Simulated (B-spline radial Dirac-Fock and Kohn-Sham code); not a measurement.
Atomic tennessine: differential elastic cross section for electrons at 40.5 keV

The computed values come from an atomic code on a B-spline grid: relativistic (Dirac) partial waves in the static field of the Dirac-Fock atom with Furness-McCarthy exchange, without polarisation or absorption potentials.

| θ (°) | dσ/dΩ (Å²/sr) | Sherman function |
| --- | --- | --- |
| 5 | 2.73 | 0.000 |
| 10 | 0.329 | 0.003 |
| 15 | 0.0946 | 0.008 |
| 20 | 0.0385 | 0.007 |
| 25 | 0.0199 | -0.008 |
| 30 | 0.0117 | -0.033 |
| 35 | 0.00741 | -0.057 |
| 40 | 0.00493 | -0.069 |
| 45 | 0.00339 | -0.058 |
| 50 | 0.00239 | -0.017 |
| 55 | 0.00172 | 0.056 |
| 60 | 0.00127 | 0.154 |
| 65 | 0.000952 | 0.265 |
| 70 | 0.000731 | 0.371 |
| 75 | 0.000574 | 0.446 |
| 80 | 0.000465 | 0.465 |
| 85 | 0.000389 | 0.408 |
| 90 | 0.000339 | 0.268 |
| 95 | 0.000310 | 0.064 |
| 100 | 0.000297 | -0.169 |
| 105 | 0.000296 | -0.386 |
| 110 | 0.000307 | -0.556 |
| 115 | 0.000325 | -0.666 |
| 120 | 0.000349 | -0.720 |
| 125 | 0.000378 | -0.727 |
| 130 | 0.000410 | -0.702 |
| 135 | 0.000443 | -0.654 |
| 140 | 0.000477 | -0.593 |
| 145 | 0.000509 | -0.523 |
| 150 | 0.000539 | -0.450 |
| 155 | 0.000565 | -0.374 |
| 160 | 0.000588 | -0.299 |
| 165 | 0.000607 | -0.223 |
| 170 | 0.000621 | -0.149 |
| 175 | 0.000629 | -0.074 |

The total elastic cross section is 0.605 Å², the first transport cross section 0.0101 Å² and the second, weighted with (3/2) sin²θ, 0.0183 Å². The mean deflection is ⟨1 − cos θ⟩ = 0.0168, and 0.41 % of the collisions scatter beyond 90°.

On this grid of angles the cross section has a minimum near 105°.
